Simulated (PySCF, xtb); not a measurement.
C4H7ClSi, SMILES [SiH3][C@H]1CC(=C1)Cl.

GFN2-xTB in xtb 6.7.1 at its own geometry gives an orbital gap of 4.45 eV and a dipole moment of 1.98 D.

Coordinates come from a B3LYP-D3(BJ)/def2-SVP optimisation. The structure was generated by enumeration; whether it is a known compound was not checked.

Task: What does ωB97X/def2-TZVP run with PySCF give? (An estimate is asked for; the answer gives what the named calculation found.)

Result: gap 11.29 eV (levels -9.28 and 2.01 eV), dipole 1.38 D.
